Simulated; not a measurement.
Species: Cf II. Configuration: [Rn] 5f10 7s1.

Method: Dirac Kohn-Sham, PBEsol, spin-unpolarised, spherical densities, point nucleus; open shells are shared between the two j in proportion to 2j + 1; computed with a radial shooting solver on a logarithmic mesh with Libxc functionals.

Energy parts (eV):
| part | energy |
|---|---|
| total | -900726.37 |
| kinetic | 1150489.72 |
| electron-nucleus | -2368937.42 |
| Hartree | 332191.68 |
| exchange-correlation | -14470.35 |

Orbitals (lengths in bohr, moments of r in powers of bohr; <r^-3> diverges for s and p1/2; r(max) is where P^2 peaks):
\begin{tabular}{lrrrrrr}
orbital & occ. & eigenvalue (eV) & <r^4> & r(max) & <r^-3> & <1/r> \\ \hline
1s1/2 & 2 & -135417.9 & 1.381e-07 & 0.007184 & - & 139.0 \\
2s1/2 & 2 & -25920.25 & 0.00001813 & 0.04390 & - & 35.62 \\
2p1/2 & 2 & -25032.38 & 0.00001018 & 0.03074 & - & 35.44 \\
2p3/2 & 4 & -19761.73 & 0.00002158 & 0.04050 & 44550 & 24.53 \\
3s1/2 & 2 & -6676.065 & 0.0006444 & 0.1244 & - & 12.83 \\
3p1/2 & 2 & -6274.728 & 0.0005408 & 0.1148 & - & 12.71 \\
3p3/2 & 4 & -5040.041 & 0.0009330 & 0.1340 & 11360 & 9.806 \\
3d3/2 & 4 & -4425.217 & 0.0005804 & 0.1025 & 2036 & 9.712 \\
3d5/2 & 6 & -4184.694 & 0.0006752 & 0.1075 & 1506 & 9.170 \\
4s1/2 & 2 & -1765.703 & 0.01268 & 0.2761 & - & 5.501 \\
4p1/2 & 2 & -1582.066 & 0.01272 & 0.2716 & - & 5.380 \\
4p3/2 & 4 & -1249.906 & 0.02068 & 0.3082 & 3105 & 4.385 \\
4d3/2 & 4 & -964.1891 & 0.02089 & 0.2949 & 529.5 & 4.212 \\
4d5/2 & 6 & -904.6763 & 0.02377 & 0.3051 & 380.2 & 4.021 \\
4f5/2 & 6 & -528.1213 & 0.02276 & 0.2556 & 97.57 & 3.778 \\
4f7/2 & 8 & -511.8101 & 0.02420 & 0.2600 & 90.50 & 3.706 \\
5s1/2 & 2 & -406.9386 & 0.2111 & 0.5641 & - & 2.486 \\
5p1/2 & 2 & -332.3961 & 0.2465 & 0.5769 & - & 2.370 \\
5p3/2 & 4 & -247.8030 & 0.4067 & 0.6505 & 786.1 & 1.991 \\
5d3/2 & 4 & -139.8718 & 0.6420 & 0.6915 & 114.0 & 1.771 \\
5d5/2 & 6 & -127.3293 & 0.7448 & 0.7149 & 80.26 & 1.694 \\
5f5/2 & 4.28571 & -11.4888 & 7.083 & 0.8641 & 10.28 & 1.153 \\
5f7/2 & 5.71429 & -9.8695 & 8.954 & 0.8827 & 9.137 & 1.114 \\
6s1/2 & 2 & -62.7151 & 5.248 & 1.188 & - & 1.032 \\
6p1/2 & 2 & -40.8925 & 8.687 & 1.291 & - & 0.9106 \\
6p3/2 & 4 & -27.9204 & 17.85 & 1.509 & 111.1 & 0.7433 \\
7s1/2 & 1 & -9.3640 & 305.9 & 3.099 & - & 0.3517 \\
\end{tabular}

The highest occupied level is 7s1/2 at -9.364 eV. The density falls to 0.001 e/bohr^3 at r = 4.42 bohr.

Run on one thread of a shared host, so times are rough (Arm Neoverse N1): 0.33 s of CPU time, 0.33 s wall, 16 iterations on 2686 mesh points.
